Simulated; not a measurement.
Species: a nucleus of charge 104.5 with 104 electrons. Configuration: [Rn] 5f14 6d2 7s2.

Method: Dirac Kohn-Sham, BLYP, spin-unpolarised, spherical densities, point nucleus; open shells fill j = l - 1/2 first; computed with a radial shooting solver on a logarithmic mesh with Libxc functionals.

Energy parts (hartree):
| part | energy |
|---|---|
| total | -39284.9528 |
| kinetic | 52970.3583 |
| electron-nucleus | -105946.4445 |
| Hartree | 14305.3383 |
| exchange-correlation | -614.2049 |

Orbitals (lengths in bohr, moments of r in powers of bohr; <r^-3> diverges for s and p1/2):
orbital  occ.  eigenvalue (hartree)  <r^-3>   <1/r>
1s1/2       2             -5872.666       -   160.1
2s1/2       2             -1154.674       -   41.78
2p1/2       2             -1116.650       -   41.51
2p3/2       4             -844.6597   56730   26.46
3s1/2       2             -302.8767       -   14.84
3p1/2       2             -285.8423       -   14.69
3p3/2       4             -221.1011   14910   10.68
3d3/2       4             -196.0315    2686   10.58
3d5/2       6             -184.1030    1896   9.904
4s1/2       2             -82.84936       -   6.338
4p1/2       2             -74.94931       -   6.205
4p3/2       4             -57.02953    4216   4.836
4d3/2       4             -45.10507   733.0   4.667
4d5/2       6             -42.02761   500.5   4.427
4f5/2       6             -26.31890   132.5   4.200
4f7/2       8             -25.44226   121.6   4.110
5s1/2       2             -19.82673       -   2.895
5p1/2       2             -16.49741       -   2.774
5p3/2       4             -11.66884    1127   2.243
5d3/2       4              -6.93512   171.1   2.028
5d5/2       6              -6.23362   114.2   1.928
5f5/2       6              -0.91590   18.38   1.455
5f7/2       8              -0.80009   16.33   1.411
6s1/2       2              -3.07196       -   1.215
6p1/2       2              -2.03437       -   1.087
6p3/2       4              -1.24282   168.4  0.8542
6d3/2       2              -0.23231   10.35  0.5371
6d5/2       0              -0.19291   6.063  0.4905
7s1/2       2              -0.33464       -  0.4075

The highest occupied level is 6d3/2 at -6.322 eV. The density falls to 0.001 e/bohr^3 at r = 4.72 bohr. Summed over all electrons, <r^2> = 78.38 bohr^2, which gives a Langevin (diamagnetic) susceptibility term of -62.1 x 10^-6 cm^3/mol.

Cost: the calculation behind this needed 0.32 s of wall time on one thread (processor not recorded).
